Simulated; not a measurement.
Consider the ligand exchange at a B–O bond: `SCOBCl` + `[CH3][Al]([CH3])[OH]` → `[CH3][Al]([CH3])[O]BCl` + `OCS`.

Isolated molecules relaxed with PBE0-D4/def2-TZVP; ΔE leaves out vibrations. CCSD(T)/CBS is the MP2 limit (def2-TZVPP, def2-QZVPP) plus CCSD(T) − MP2 in def2-TZVPP, frozen cores. DFT in def2-TZVPP. One conformer a species, not always the lowest. Close contacts that the SMILES don't draw, and that count in the energies: Cl···Al 2.55 Å in `[CH3][Al]([CH3])[O]BCl`.

| level | ΔE (kcal/mol) |
| --- | --- |
| ωB97X-V | -3.7 |
| PBE | -3.3 |
| CCSD(T)/def2-TZVPP | -3.4 |
| SCS-MP2/def2-QZVPP | -3.4 |

Problem. What does CCSD(T)/CBS give? (Best estimate.)

Solution. The program gave: -4.1 kcal/mol. The listed levels differ from it by 0.4, 0.8, 0.7, 0.7 kcal/mol.

Largest T1 diagnostic among the species: 0.013.

In def2-TZVPP, CCSD(T) changes the Hartree–Fock value by −2.3 kcal/mol (the triples alone add −0.5 kcal/mol) and MP2 changes it by −2.3 kcal/mol. The D4 term adds −1.4 kcal/mol with B3LYP and −0.8 kcal/mol with PBE0; it sums over pairs of atoms, weighted by their polarisabilities, and B3LYP, whose exchange is more repulsive, gets the larger term.

B3LYP here is the variant with VWN-RPA as its local correlation; programs differ in this.

CCSD(T)/CBS has its own doubt, a few kJ/mol and more with outer-core shells, so smaller differences from it don't rank the levels.

Wall times of runs on species here (7 to 13 atoms): PBE0-D4/def2-TZVPP single point (4 runs), 1.2 to 6.5 s each on 2 to 4 threads, plus one NVIDIA H100 GPU for one of the runs; PBE0-D4/def2-TZVP vibrational analysis (2 runs), 35 s to 4.7 min each on 2 threads. They ran on various AMD EPYC, Arm Neoverse and Intel Xeon processors (where recorded). Some hosts and some GPUs were shared, so the times are rough. The program was a development build.
